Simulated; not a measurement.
Mulliken charges of `OB1C=C1[SiH3]` from ωB97M-V/def2-TZVPP (PBE0-D4/def2-TZVP geometry).

| atom | x (Å) | y (Å) | z (Å) | charge (e) |
| --- | --- | --- | --- | --- |
| O1 | -1.944 | 0.327 | -1.946 | -0.297 |
| B2 | -0.793 | -0.011 | -1.327 | 0.033 |
| C3 | 0.544 | -0.600 | -1.333 | -0.122 |
| C4 | 0.112 | -0.091 | -0.147 | -0.072 |
| Si5 | 0.711 | 0.115 | 1.589 | 0.194 |
| H6 | -2.574 | 0.759 | -1.364 | 0.193 |
| H7 | 1.448 | -1.089 | -1.675 | 0.151 |
| H8 | 2.064 | -0.473 | 1.774 | -0.030 |
| H9 | 0.758 | 1.564 | 1.916 | -0.025 |
| H10 | -0.242 | -0.550 | 2.515 | -0.026 |

By hand: the dipole of these point charges (1 e Å = 4.8032 D).

Σ q r = (0.262, -0.024, 0.333) e Å, of length 0.424 e Å = 2.04 D.

How does the dipole of the full density compare? (Estimate.)

The calculation gave: (-0.032, 0.067, 0.201) e Å, 1.03 D; the point charges give 1.98 times that, at 51° from its direction.

Point charges leave out the atoms' own dipoles, such as those of lone pairs, and Mulliken's split depends on the basis, so the two needn't agree.

Wall-clock times of runs on this molecule (10 atoms): PBE0-D4/def2-TZVPP single point, 4.6 s; B97M-V/def2-TZVPP single point, 15 s; PBE0-D4/def2-TZVP relaxation, 32 s; PBE0-D4/def2-TZVP vibrational analysis, 3.8 min. They ran on 2 threads of Arm Neoverse V2. The hosts were shared with other jobs. The program was a development build.
